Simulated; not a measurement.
Kinetic energies: the exact non-interacting value of the Kohn-Sham orbitals and orbital-free approximations, in hartree. Species: Cf75+ [Ar] 3d5; Re [Xe] 4f14 5d5 6s2; C2+ [He] 2s2; At2+ [Hg] 6p3. All-electron calculation, non-relativistic Kohn-Sham, PBE, spin-polarised, spherical densities, point nucleus. Program: a radial shooting solver on a logarithmic mesh with Libxc functionals. Every spin shell is full or empty, so the densities are truly spherical. Functionals are evaluated on that one density, not self-consistently.

functional        Cf75+       Re      C2+     At2+
exact           23621.5  15784.2  36.3762  21265.0
Thomas-Fermi      22309    15035   32.563    20305
von Weizsacker    10071   5714.9   32.987   7375.8
TF + vW/9         23428    15670   36.228    21125
TF + vW/5         24323    16178   39.160    21780
APBEK             23605    15787   36.242    21278
revAPBEK          23651    15809   36.529    21306
Perdew 92         23430    15671   36.236    21126
Thakkar           23447    15659   36.309    21099
PG1               27333    17788   52.578    23844
DePristo-Kress    23565    15749   35.728    21225
Ernzerhof         23521    15704   36.952    21168

Cost: 4 timed runs behind this took 0.13 to 0.44 s of wall time each, on one thread (processor not recorded).
